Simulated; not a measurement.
Results of a calculation; reference values are marked as such.
Species: the lutetium ion Lu25+. Configuration: [Kr] 4d10 (the NIST ground configuration). Level of theory: scalar-relativistic Kohn-Sham, exchange-only B88, spin-polarised, spherical densities, point nucleus (a radial shooting solver on a logarithmic mesh with Libxc functionals).

Unscreened Slater integrals over Kohn-Sham orbitals (eV). They are taken over the spin-up orbitals. Empty in this configuration: 5s.

integral    value
F0(4d,4d)  50.655
F2(4d,4d)  25.938
F4(4d,4d)  17.597
F0(4d,4p)  51.153
F2(4d,4p)  26.383
G1(4d,4p)  33.135
G3(4d,4p)  21.087
F0(4d,4s)  52.134
G2(4d,4s)  26.171
F0(4d,3d)  65.566
F2(4d,3d)  18.093
F4(4d,3d)  8.8808
G0(4d,3d)  5.7252
G2(4d,3d)  7.1806
G4(4d,3d)  5.6282
F0(4d,5s)  34.609
G2(4d,5s)  3.9951
F0(4p,4p)  51.770
F2(4p,4p)  27.139
F0(4p,4s)  52.770
G1(4p,4s)  35.821
F0(4p,3d)  66.047
F2(4p,3d)  18.020
G1(4p,3d)  5.7677
G3(4p,3d)  5.7864
F0(4p,5s)  34.769
G1(4p,5s)  3.4298
F0(4s,4s)  53.863
F0(4s,3d)  67.971
G2(4s,3d)  6.0734
F0(4s,5s)  35.042
G0(4s,5s)  2.4971
F0(3d,3d)  128.52
F2(3d,3d)  65.401
F4(3d,3d)  42.053
F0(3d,5s)  39.334
G2(3d,5s)  1.7601
F0(5s,5s)  29.057

Cost: the run behind this took 0.19 s of wall time on one thread (processor not recorded).
